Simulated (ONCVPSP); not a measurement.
PBE ONCV dataset for neptunium, scalar-relativistic all-electron reference.

Input for ONCVPSP 4.0.1:

```
# ATOM AND REFERENCE CONFIGURATION
# atsym  z   nc   nv     iexc    psfile
  Np 93.00   13    5        4      upf
#
#   n    l    f
    1    0    2.00
    2    0    2.00
    2    1    6.00
    3    0    2.00
    3    1    6.00
    3    2   10.00
    4    0    2.00
    4    1    6.00
    4    2   10.00
    4    3   14.00
    5    0    2.00
    5    1    6.00
    5    2   10.00
    5    3    4.00
    6    0    2.00
    6    1    6.00
    6    2    1.00
    7    0    2.00
#
# PSEUDOPOTENTIAL AND OPTIMIZATION
# lmax
    3
#
#   l,   rc,      ep,       ncon, nbas, qcut
    0    2.70    0.00    4    8    4.80
    1    2.70    0.00    4    9    5.50
    2    3.65    0.00    3    8    3.50
    3    1.90    0.00    4    8    7.70
#
# LOCAL POTENTIAL
# lloc, lpopt,  rc(5),   dvloc0
    4    5    1.85    0.00
#
# VANDERBILT-KLEINMAN-BYLANDER PROJECTORs
# l, nproj, debl
    0    2    3.40
    1    2    0.60
    2    2    2.50
    3    2    2.80
#
# MODEL CORE CHARGE
# icmod, fcfact, rcfact
    1    0.60    0.00
#
# LOG DERIVATIVE ANALYSIS
# epsh1, epsh2, depsh
   -3.00    5.00    0.02
#
# OUTPUT GRID
# rlmax, drl
    6.00    0.01
#
# TEST CONFIGURATIONS
# ncnf
    4
# nvcnf
#   n    l    f
    5
    5    3    4.00
    6    0    2.00
    6    1    6.00
    6    2    1.00
    7    0    1.00
#
    5
    5    3    4.00
    6    0    2.00
    6    1    6.00
    6    2    1.00
    7    0    0.00
#
    5
    5    3    4.00
    6    0    2.00
    6    1    6.00
    6    2    0.00
    7    0    0.00
#
    5
    5    3    4.00
    6    0    2.00
    6    1    5.00
    6    2    1.00
    7    0    2.00
#
```

Command:

```bash
oncvpsp.x < Np.dat > Np.out
```

Resulting log (shortened: citation, most of the input echo, consistency checks and plot data are left out):

```
ONCVPSP  (Optimized Norm-Conservinng Vanderbilt PSeudopotential)
scalar-relativistic version 4.0.1

#   n    l    f        energy (Ha)
    1    0    2.00    -4.3816309E+03
    2    0    2.00    -8.2267237E+02
    2    1    6.00    -6.8029613E+02
    3    0    2.00    -2.0848535E+02
    3    1    6.00    -1.6909426E+02
    3    2   10.00    -1.3563602E+02
    4    0    2.00    -5.3512785E+01
    4    1    6.00    -4.0659706E+01
    4    2   10.00    -2.7965840E+01
    4    3   14.00    -1.4582761E+01
    5    0    2.00    -1.1980309E+01
    5    1    6.00    -7.9879613E+00
    5    2   10.00    -3.8460872E+00
    5    3    4.00    -1.5698419E-01
    6    0    2.00    -1.8358527E+00
    6    1    6.00    -8.8170864E-01
    6    2    1.00    -8.3169399E-02
    7    0    2.00    -1.5818048E-01

Reference configufation results
  iterations    30
  all-electron total energy (Ha)   -2.87673246D+04

Begin loop to  construct optimized pseudo wave functions
and semi-local pseudopoentials for all angular momenta

Calculating optimized projector #   1

 for l=   0

    Fraction of norm inside rc  0.988423
    Optimizing pswf for qcut=   4.81 a_B^-1,  ecut=  11.55 Ha
    Residual kinetic energy error=  4.79D-07 Ha

    Energy error per electron        Cutoff
         Ha          eV             Ha
         0.01000     0.27211        2.73
         0.00100     0.02721        6.72
         0.00010     0.00272        8.55
         0.00001     0.00027        9.99

Calculating optimized projector #   2

 for l=   0

    Fraction of norm inside rc  0.151854
    Optimizing pswf for qcut=   4.81 a_B^-1,  ecut=  11.55 Ha
    Residual kinetic energy error=  2.85D-06 Ha

    Energy error per electron        Cutoff
         Ha          eV             Ha
         0.01000     0.27211        2.46
         0.00100     0.02721        6.94
         0.00010     0.00272        9.04
         0.00001     0.00027       11.01

WARNING wellstate: negative energy specified for n= 7 l=  1
WARNING scattering state with energy  0.25000000
WARNING will be used for the first projector

   Wellstate for l =  1  n =  7
     eigenvalue =   0.2500
     asymptotic potential =   0.7500
     half-point radius =  4.2868

Calculating optimized projector #   1

 for l=   1

    Fraction of norm inside rc  0.925899
    Optimizing pswf for qcut=   5.50 a_B^-1,  ecut=  15.13 Ha
    Residual kinetic energy error=  7.31D-08 Ha

    Energy error per electron        Cutoff
         Ha          eV             Ha
         0.01000     0.27211        3.68
         0.00100     0.02721        6.96
         0.00010     0.00272       10.39
         0.00001     0.00027       12.24

Calculating optimized projector #   2

 for l=   1

    Fraction of norm inside rc  0.177955
    Optimizing pswf for qcut=   5.50 a_B^-1,  ecut=  15.13 Ha
    Residual kinetic energy error=  3.26D-07 Ha

    Energy error per electron        Cutoff
         Ha          eV             Ha
         0.01000     0.27211        3.58
         0.00100     0.02721        8.39
         0.00010     0.00272       11.24
         0.00001     0.00027       13.03

   Wellstate for l =  2  n = 10
     eigenvalue =   2.4168
     asymptotic potential =   2.9168
     half-point radius =  6.7290

Calculating optimized projector #   1

 for l=   2

    Fraction of norm inside rc  0.684341
    Optimizing pswf for qcut=   3.49 a_B^-1,  ecut=   6.11 Ha
    Residual kinetic energy error=  4.29D-06 Ha

    Energy error per electron        Cutoff
         Ha          eV             Ha
         0.01000     0.27211        3.19
         0.00100     0.02721        4.26
         0.00010     0.00272        5.05
         0.00001     0.00027        5.81

Calculating optimized projector #   2

 for l=   2

    Fraction of norm inside rc  0.169897
    Optimizing pswf for qcut=   3.49 a_B^-1,  ecut=   6.11 Ha
    Residual kinetic energy error=  5.55D-04 Ha

    Energy error per electron        Cutoff
         Ha          eV             Ha
         0.01000     0.27211        4.76
         0.00100     0.02721        5.82
         0.00010     0.00272       16.34
         0.00001     0.00027       31.15

   Wellstate for l =  3  n =  7
     eigenvalue =   2.6430
     asymptotic potential =   3.1430
     half-point radius =  3.4665

Calculating optimized projector #   1

 for l=   3

    Fraction of norm inside rc  0.813126
    Optimizing pswf for qcut=   7.70 a_B^-1,  ecut=  29.63 Ha
    Residual kinetic energy error=  3.09D-04 Ha

    Energy error per electron        Cutoff
         Ha          eV             Ha
         0.01000     0.27211       23.93
         0.00100     0.02721       27.61
         0.00010     0.00272       50.60
         0.00001     0.00027       78.64

Calculating optimized projector #   2

 for l=   3

    Fraction of norm inside rc  0.176363
    Optimizing pswf for qcut=   7.70 a_B^-1,  ecut=  29.63 Ha
    Residual kinetic energy error=  2.33D-03 Ha

    Energy error per electron        Cutoff
         Ha          eV             Ha
         0.01000     0.27211       26.42
         0.00100     0.02721       37.16
         0.00010     0.00272       87.66
         0.00001     0.00027       99.90

Construct Vanderbilt / Kleinmman-Bylander projectors

B matrix Hermiticity error, ll=   0
   1   2    1.6740E-04

  Orthonormal projector coefficients  5.1707E+00  9.5419E-01

B matrix Hermiticity error, ll=   1
   1   2    1.2590E-04

  Orthonormal projector coefficients  4.2126E+00  6.7111E-01

B matrix Hermiticity error, ll=   2
   1   2   -8.7951E-05

  Orthonormal projector coefficients -4.2936E+01  1.4734E+00

B matrix Hermiticity error, ll=   3
   1   2   -4.3969E-04

  Orthonormal projector coefficients -5.8198E+00 -2.1183E+00

Model core correction analysis
  based on d2Exc/dn_idn_j

d2excae - all-electron derivatives

   -1.516862D-02   -1.592514D-02   -1.253737D-02   -4.755175D-03
   -2.169540D-03
   -1.592346D-02   -2.293780D-02   -1.822295D-02   -4.705377D-03
   -1.407218D-03
   -1.252902D-02   -1.822377D-02   -2.013678D-02   -9.279598D-03
   -2.834289D-03
   -4.843525D-03   -4.728981D-03   -9.464458D-03   -1.208776D-02
   -8.343122D-03
   -2.359396D-03   -1.446914D-03   -3.169294D-03   -9.016470D-03
   -8.966489D-03

d2excps - pseudofunction derivatives with no core correction

   -2.929459D-02   -2.602097D-02   -1.926314D-02   -5.482808D-03
   -2.808308D-03
   -2.601982D-02   -3.501633D-02   -1.978233D-02   -4.793203D-03
   -2.751125D-03
   -1.925538D-02   -1.978385D-02   -2.068842D-02   -9.395783D-03
   -3.083331D-03
   -5.571167D-03   -4.816784D-03   -9.580595D-03   -1.255609D-02
   -8.550463D-03
   -2.998227D-03   -2.791921D-03   -3.418307D-03   -9.223857D-03
   -9.106017D-03

rms 2nd derivative error    5.102654E-03

Polynomial model core charge

d2excps - pseudofunction derivatives with core correction

   -1.852330D-02   -1.678387D-02   -1.504043D-02   -5.213636D-03
   -2.059906D-03
   -1.678243D-02   -1.705175D-02   -1.531729D-02   -4.563047D-03
   -1.108897D-03
   -1.503219D-02   -1.531800D-02   -1.880934D-02   -9.276166D-03
   -2.735812D-03
   -5.301954D-03   -4.586615D-03   -9.460944D-03   -1.253520D-02
   -8.525267D-03
   -2.249718D-03   -1.148573D-03   -3.070775D-03   -9.198605D-03
   -8.936940D-03

rms 2nd derivative error    1.783300E-03

Pseudoatom total energy  -61.479749

Diagnostic tests using Vanderbilt-Kleinman-Bylander pseudopotentials
  1 or more projectors used as specified by nproj input data

   l    rcore       rmatch      e in        delta e   norm test  slope test

   0   2.7105332   2.7928309  -1.8358527   0.0000007   1.0001546   1.0001406
   0   2.7105332   2.7928309  -0.1581805   0.0000004   1.0000207   1.0000166

   1   2.7105332   2.7928309  -0.8817086  -0.0000000   1.0000959   1.0000965
   1   2.7105332   2.7928309   0.2500000   0.0000051   1.0001605   1.0001605

   2   3.6555588   3.7665495  -0.0831694  -0.0000063   1.0000289   0.9999699
   2   3.6555588   3.7665495   2.4168306   0.0001052   1.0000597   1.0000597

   3   1.9044688   1.9622926  -0.1569842  -0.0000010   1.0001613   1.0001594
   3   1.9044688   1.9622926   2.6430158   0.0000739   1.0002135   1.0002135

 Testing for bound ghosts
   n   l    E NL Schr. Eq   E Basis Diag.   E Cutoff

   1   0       -1.835852       -1.835852     36.21
   2   0       -0.158180       -0.152220     36.21

   2   1       -0.881709       -0.881708     54.04

       2                      -38.415693     25.78  WARNING - GHOST(-)
   3   2       -0.083176       -0.082848     25.78

   4   3       -0.156985       -0.156183    107.29

 Testing for highly-localized positive-energy ghosts
       l    <radius>/rc     E Basis Diag.   E Cutoff

       0        0.603209        1.987473     36.21  WARNING - GHOST(+)

Test configuration 0

   n   l     f        eae           eps        diff
   1   0  2.0000-4381.63090390
   2   0  2.0000 -822.67236553
   2   1  6.0000 -680.29612581
   3   0  2.0000 -208.48534622
   3   1  6.0000 -169.09426325
   3   2 10.0000 -135.63601711
   4   0  2.0000  -53.51278466
   4   1  6.0000  -40.65970604
   4   2 10.0000  -27.96584049
   4   3 14.0000  -14.58276134
   5   0  2.0000  -11.98030873
   5   1  6.0000   -7.98796134
   5   2 10.0000   -3.84608723
   5   3  4.0000   -0.15698419   -0.15698523   -1.04D-06
   6   0  2.0000   -1.83585275   -1.83585206    6.86D-07
   6   1  6.0000   -0.88170864   -0.88170864   -9.21D-09
   6   2  1.0000   -0.08316940   -0.08317574   -6.34D-06
   7   0  2.0000   -0.15818048   -0.15818010    3.83D-07

    Total energies and differences
      AE_ref= -2.87673246D+04  AE_tst= -2.87673246D+04  dif=  0.00D+00
      PS_ref= -6.14797492D+01  PS_tst= -6.14797492D+01  dif=  1.42D-13
      PSP excitation error= -1.42D-13

Test configuration 1

   n   l     f        eae           eps        diff
   1   0  2.0000-4381.85835401
   2   0  2.0000 -822.89883156
   2   1  6.0000 -680.52260873
   3   0  2.0000 -208.71143963
   3   1  6.0000 -169.32035813
   3   2 10.0000 -135.86209176
   4   0  2.0000  -53.73897273
   4   1  6.0000  -40.88589507
   4   2 10.0000  -28.19201030
   4   3 14.0000  -14.80889190
   5   0  2.0000  -12.20643579
   5   1  6.0000   -8.21412861
   5   2 10.0000   -4.07228934
   5   3  4.0000   -0.38282023   -0.38361089   -7.91D-04
   6   0  2.0000   -2.06291739   -2.06415129   -1.23D-03
   6   1  6.0000   -1.10859206   -1.10875262   -1.61D-04
   6   2  1.0000   -0.29015956   -0.29004146    1.18D-04
   7   0  1.0000   -0.34711395   -0.34728164   -1.68D-04

    Total energies and differences
      AE_ref= -2.87673246D+04  AE_tst= -2.87670741D+04  dif=  2.51D-01
      PS_ref= -6.14797492D+01  PS_tst= -6.12290191D+01  dif=  2.51D-01
      PSP excitation error= -2.10D-04

Test configuration 2

   n   l     f        eae           eps        diff
   1   0  2.0000-4382.12256016
   2   0  2.0000 -823.16167157
   2   1  6.0000 -680.78547106
   3   0  2.0000 -208.97361063
   3   1  6.0000 -169.58252759
   3   2 10.0000 -136.12425384
   4   0  2.0000  -54.00122133
   4   1  6.0000  -41.14813707
   4   2 10.0000  -28.45422147
   4   3 14.0000  -15.07103630
   5   0  2.0000  -12.46844415
   5   1  6.0000   -8.47615706
   5   2 10.0000   -4.33432583
   5   3  4.0000   -0.64332015   -0.64528836   -1.97D-03
   6   0  2.0000   -2.32545404   -2.32852283   -3.07D-03
   6   1  6.0000   -1.36909392   -1.36956100   -4.67D-04
   6   2  1.0000   -0.52595342   -0.52551341    4.40D-04

    Total energies and differences
      AE_ref= -2.87673246D+04  AE_tst= -2.87666238D+04  dif=  7.01D-01
      PS_ref= -6.14797492D+01  PS_tst= -6.07780880D+01  dif=  7.02D-01
      PSP excitation error= -8.05D-04

Test configuration 3

psatom: WARNING lschvkbb convergence error n,l,iter=   3   2   4
ea(ii),et,emin,emax -9.051240E-02 -9.956364E-02 -9.956364E-02 -9.956364E-02
run_config: WARNING for fully non-local PS atom, stg. 1
 WARNING no output for configuration 4

Test configuration 4

   n   l     f        eae           eps        diff
   1   0  2.0000-4382.01620229
   2   0  2.0000 -823.05098526
   2   1  6.0000 -680.67518308
   3   0  2.0000 -208.85917893
   3   1  6.0000 -169.46811649
   3   2 10.0000 -136.00991092
   4   0  2.0000  -53.88630078
   4   1  6.0000  -41.03321340
   4   2 10.0000  -28.33920979
   4   3 14.0000  -14.95572409
   5   0  2.0000  -12.35192224
   5   1  6.0000   -8.35989578
   5   2 10.0000   -4.21801864
   5   3  4.0000   -0.51262193   -0.51640338   -3.78D-03
   6   0  2.0000   -2.19327183   -2.19811113   -4.84D-03
   6   1  5.0000   -1.22027318   -1.22333415   -3.06D-03
   6   2  1.0000   -0.35775052   -0.35678040    9.70D-04
   7   0  2.0000   -0.39125486   -0.39139187   -1.37D-04

    Total energies and differences
      AE_ref= -2.87673246D+04  AE_tst= -2.87662801D+04  dif=  1.04D+00
      PS_ref= -6.14797492D+01  PS_tst= -6.04323814D+01  dif=  1.05D+00
      PSP excitation error= -2.88D-03
```

Note: ghosts flagged at negative energy: d at -1045.3 eV; GHOST(+) flagged for s at 54.1 eV. A true bound ghost makes a file unfit for plane-wave use.

The run took about 13 s on one core of a shared server CPU.
